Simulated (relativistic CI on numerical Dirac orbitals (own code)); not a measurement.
A reference radial Dirac CI calculation of Mc IX gave the lowest total energy -50780.31187 Ha in 12 SCF steps, from this input:

```
atom Mc  Z=115  charge=8  electrons=107
nucleus A=290  rms_radius_fm=6.1036
hamiltonian dirac-coulomb  breit=on  qed=on  c_scale=1
orbitals kli  potential=per-configuration
slater_scale 1
correlation none
mixing on
grid step=0.0125 r_max=36
scf mixing=0.4 start=green max_iterations=150 tolerance=2e-08 node_fill=0.05
configurations
  [Rn] 5f14 6d5 7s2
end
```

One setting was then changed (and the iteration limit cut to 67), and the output read:

```
error: configuration [Rn] 5f14 6d5 7s2 has 107 electrons, the ion has 108
end: refused
```

Question: Which setting was changed?
A. start potential
B. Slater scale
C. Breit term
D. charge

Answer: D. The charge 7. This setting is bad on purpose; its numbers may not be properties of the ion.
